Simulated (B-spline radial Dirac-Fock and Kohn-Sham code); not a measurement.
## Scattering functions of Ru²⁺

System: the Ru²⁺ ion, [Kr] 4d6, inside a Watson sphere of charge -2 and radius 2 Å (a model of the Madelung potential; inside it an electron's potential energy is raised by 14.4 eV).

Input of the calculation (task.json; shells as n, l, electrons):

```json
{"items": [{
  "Z": 44,
  "q": 2,
  "cfg": [[1, 0, 2], [2, 0, 2], [2, 1, 6], [3, 0, 2], [3, 1, 6], [3, 2, 10], [4, 0, 2], [4, 1, 6], [4, 2, 6]],
  "A": 102,
  "rrms": 4.4809,
  "watson": [-2, 2.0],
  "do": ["scatter"],
  "s": [0.0, 0.05, 0.1, 0.15, 0.2, 0.25, 0.3, 0.35, 0.4, 0.45, 0.5, 0.6, 0.7, 0.8, 0.9, 1.0, 1.1, 1.2, 1.4, 1.6, 1.8, 2.0, 2.5, 3.0, 3.5, 4.0, 5.0, 6.0],
  "pz": [0, 0.1, 0.2, 0.3, 0.4, 0.5, 0.6, 0.8, 1.0, 1.2, 1.4, 1.6, 1.8, 2.0, 2.5, 3.0, 4.0, 5.0, 7.0, 10.0, 15.0, 20.0, 30.0, 40.0, 60.0, 100.0],
  "hv_scatter": [1000, 2000, 5000, 10000, 20000, 30000, 50000, 1000000]
}]}
```

Run with: `python xray_run.py task.json out`

These are calculated numbers from an atomic code on a B-spline grid; the model is relativistic Hartree-Fock (Dirac-Fock) wave functions, averaged over the configuration. f₀ is the Fourier transform of the spherical electron density, S the Waller-Hartree incoherent function, and s = sin θ/λ.

```
s (Å⁻¹)      f₀       S
      0  42.000   0.000
   0.05  41.441   0.622
    0.1  39.887   2.215
   0.15  37.640   4.217
    0.2  35.054   6.213
   0.25  32.426   8.059
    0.3  29.952   9.766
   0.35  27.732  11.375
    0.4  25.798  12.906
   0.45  24.137  14.358
    0.5  22.714  15.718
    0.6  20.407  18.125
    0.7  18.554  20.114
    0.8  16.927  21.773
    0.9  15.412  23.208
      1  13.977  24.498
    1.1  12.630  25.682
    1.2  11.395  26.777
    1.4   9.333  28.727
    1.6   7.832  30.383
    1.8   6.802  31.781
      2   6.103  32.959
    2.5   5.041  35.196
      3   4.240  36.769
    3.5   3.489  37.913
      4   2.833  38.744
      5   1.930  39.784
      6   1.468  40.376
```

f₀ starts at the number of electrons, 42, and has fallen to half at s ≈ 0.57 Å⁻¹. The sum of ⟨r²⟩ over the electrons is 30.92 bohr².
